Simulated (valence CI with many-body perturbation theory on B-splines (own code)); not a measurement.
# Run record, Ra LXXVI

Computed by configuration interaction combined with many-body perturbation theory (CI+MBPT): three valence electrons over a frozen Dirac-Fock core [Ne], radial functions for each j: 6 s, 6 p, 5 d, 3 f, 1 g, with the one-electron correlation potential Σ1 (screened to all orders), the two-electron term Σ2, the three-electron term Σ3, Breit, model QED; selected single and double excitations, second order for the rest, scaled by the run's own slope (own B-spline code, finite nucleus).

Command, and the settings that its task file holds:

```sh
python run_cv.py task.json out
```

```
atom Ra  Z=88  mass_number=226  rms_radius_fm=5.7211
core [Ne]
valence 3s2 3p1
avg = 1
basis = S
breit = 1
cap = 20000
capref = 1200
cscale = 1
de = 0.0
dress = 0
eps = 2e-08
extrap = 1
h = 0.27
hh = 1
l2 = 3
lcore = 6
maxit = 60
n2 = 5
natural = 1
nlev = 30
nno = [3, 3, 3, 2, 1]
nroot = 26
nsp = [3, 3, 2, 1, 0]
pt2 = 1
qed = 1
rpa = 1
s1 = 1
s2 = 1
s3 = 1
screen = 1
tol = 2e-05
whole = 1
```

It took 7.5 s on 1 thread of Arm Neoverse V2 (shared host).

Log. The first blocks belong to the next ion, which gives the ionisation energy. Fields: 2J, parity (1 odd), roots, reference size, generating configurations, candidates as configurations/state functions, variational space P, stored matrix elements, Davidson steps; e2 is the range of second-order energies in hartree. The first line gives the box (bohr), its intervals, the orbitals and the steps of their self-consistent field. Window is the range of levels sought, series limit the energy at which the first omitted orbital would enter, core excitation an estimate of the first excitation out of the core, left out the lowest levels not solved, and shifts from estimates the range by which levels moved from their first estimate, all in cm⁻¹.

```
rmax 1.1 intervals 53 orbitals 36 references ['3s2 3p', '3s2 3d', '3s 3p2', '3s 3p 3d', '3p3'] scf 2 t 0.5
2J=0 par=0 roots 2 ref 15 generators 2 cand 92/92 P 107/107 nnz 0 it 0
   second order: generators 5 cand 0/0 e2 -0.00000 -0.00000
reference levels 506, estimated 89, window 17791140 1/cm; series limit 56828275, core excitation 95847237
2J=1 par=1 roots 6 ref 41 generators 8 cand 76/117 P 1103/1640 nnz 0 it 3
2J=1 par=1 roots 6 ref 41 generators 10 cand 47/71 P 1128/1676 nnz 0 it 3
   second order: generators 12 cand 193/295 e2 -0.00000 -0.00000
2J=1 par=0 roots 4 ref 47 generators 6 cand 93/112 P 1097/1633 nnz 0 it 3
2J=1 par=0 roots 4 ref 47 generators 8 cand 67/82 P 1122/1663 nnz 0 it 3
   second order: generators 9 cand 42/52 e2 -0.00000 -0.00000
2J=3 par=1 roots 9 ref 67 generators 9 cand 139/273 P 1288/2682 nnz 1.2e+06 it 3
2J=3 par=1 roots 9 ref 67 generators 14 cand 87/158 P 1311/2730 nnz 1.2e+06 it 4
   second order: generators 14 cand 64/110 e2 -0.00000 -0.00000
2J=3 par=0 roots 6 ref 73 generators 9 cand 136/254 P 1285/2651 nnz 1.2e+06 it 3
2J=3 par=0 roots 6 ref 73 generators 12 cand 91/173 P 1306/2693 nnz 1.2e+06 it 4
   second order: generators 13 cand 70/131 e2 -0.00000 -0.00000
2J=5 par=0 roots 5 ref 71 generators 8 cand 229/532 P 1253/2789 nnz 1.3e+06 it 3
2J=5 par=0 roots 5 ref 71 generators 11 cand 138/314 P 1292/2875 nnz 1.4e+06 it 4
   second order: generators 12 cand 99/228 e2 -0.00000 -0.00000
2J=5 par=1 roots 7 ref 63 generators 6 cand 222/531 P 1259/2854 nnz 1.4e+06 it 3
2J=5 par=1 roots 7 ref 63 generators 10 cand 111/238 P 1285/2926 nnz 1.5e+06 it 4
   second order: generators 12 cand 341/882 e2 -0.00000 -0.00000
2J=7 par=1 roots 3 ref 44 generators 3 cand 188/436 P 1074/2366 nnz 0 it 4
2J=7 par=1 roots 3 ref 44 generators 5 cand 126/290 P 1110/2451 nnz 0 it 3
   second order: generators 6 cand 90/205 e2 -0.00000 -0.00000
2J=9 par=1 roots 2 ref 21 generators 3 cand 232/512 P 783/1575 nnz 0 it 4
2J=9 par=1 roots 2 ref 21 generators 3 cand 131/282 P 844/1723 nnz 0 it 4
   second order: generators 4 cand 70/134 e2 -0.00000 -0.00000
2J=7 par=0 roots 1 ref 44 generators 3 cand 221/460 P 1011/2250 nnz 0 it 3
2J=7 par=0 roots 1 ref 44 generators 3 cand 189/383 P 1036/2318 nnz 0 it 4
   second order: generators 6 cand 404/996 e2 -0.00000 -0.00000
left out: unestimated 26212176, estimated 19182992, shifts from estimates -0 to 1
operators 0.4
```

The Davidson iterations converged.

The last digits are not significant, and no measured levels were compared; by estimate large intervals hold to a few tenths of a per cent, small ones and those within an open d or f shell to about a per cent.

* Valence energy: -1175.217 hartree
* Ionisation energy: 10365 eV (NIST: 10360 ± 100 eV (theoretical))
* Reference configurations for the orbitals: 3s2 3p, 3s2 3d, 3s 3p2, 3s 3p 3d, 3p3
* Radial orbitals: 36
* Box radius: 1.109 bohr
* Largest variational space: 2926
* Lowest levels: (3s^2 3p1/2) J=1/2 0.00, (3s 3p1/2^2) J=1/2 16.50, (3s^2 3p3/2) J=3/2 62.04, (3s 3p1/2 3p3/2) J=3/2 [a] 75.62, (3s 3p1/2 3p3/2) J=5/2 77.35, (3s 3p1/2 3p3/2) J=3/2 [b] 79.02, (3s 3p1/2 3p3/2) J=1/2 80.14, (3s^2 3d3/2) J=3/2 83.76, (3s 3p1/2 3d3/2) J=3/2 [a] 94.62, (3p1/2^2 3p3/2) J=3/2 96.00, (3s^2 3d5/2) J=5/2 96.11, (3s 3p1/2 3d3/2) J=5/2 96.61, (3s 3p1/2 3d3/2) J=1/2 99.15, (3s 3p1/2 3d3/2) J=3/2 [b] 100.10 Ry

Levels are named by their leading jj configuration (3d3/2^4 stands for four electrons in 3d with j = 3/2), which in mixed levels can hold well under half, so a name can repeat and another be missing. Letters in brackets count levels of one name in rising energy.
